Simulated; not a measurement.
Charge is removed step by step from the 6p level of neutral plutonium, starting from [Rn] 5f6 7s2. All-electron calculation, scalar-relativistic Kohn-Sham, PBE, spin-unpolarised, spherical densities, finite nucleus; Fermi nuclear charge, rms radius 5.8948 fm. Program: a radial shooting solver on a logarithmic mesh with Libxc functionals.

removed (e)  E - E(0) (eV)  eigenvalue (eV)  E minus straight line (eV)
0                    0.000          -22.397                       0.000
0.1                  2.277          -23.249                      -0.412
0.2                  4.641          -24.126                      -0.738
0.3                  7.094          -25.024                      -0.975
0.4                  9.637          -25.941                      -1.121
0.5                 12.274          -26.876                      -1.174
0.6                 15.004          -27.826                      -1.134
0.7                 17.830          -28.791                      -0.997
0.8                 20.753          -29.769                      -0.764
0.9                 23.775          -30.760                      -0.432
1                   26.896          -31.763                       0.000

Removing the whole electron costs 26.896 eV by Delta-SCF, against 22.397 eV from minus the eigenvalue at the starting occupation. Slater's transition state (half an electron removed) gives 26.876 eV. Integrating minus the eigenvalue over the occupation (Janak's theorem) gives 26.943 eV. In this scalar-relativistic scheme the density is built from large components alone, so the theorem holds only approximately. The mean slope of the eigenvalue, de/dn, is 9.37 eV per electron.

Cost: 11 timed runs behind this took 0.25 to 0.27 s of wall time each (median 0.26 s), on one thread (processor not recorded).
